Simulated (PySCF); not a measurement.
Members of the series B-XY, Y = fluoro; each row names its spin state. All species are isolated molecules in the gas phase. One relaxed conformer stands for each flexible species; it need not be the lowest. Strings in code marks are SMILES.

Quantity: adiabatic spin-state energy, in kcal/mol.

A: `N[B-]F`: multiplicity 3 minus multiplicity 1
B: `C=C[B-]F`: multiplicity 3 minus multiplicity 1
C: `F[B-]Cl`: multiplicity 3 minus multiplicity 1

Order them by adiabatic spin-state energy (lowest first) at the level PBE-D3(BJ)/def2-TZVPD // B3LYP-D3(BJ)/def2-SVPD (PySCF).

B (0.23 kcal/mol), C (36.4 kcal/mol), A (43.9 kcal/mol)
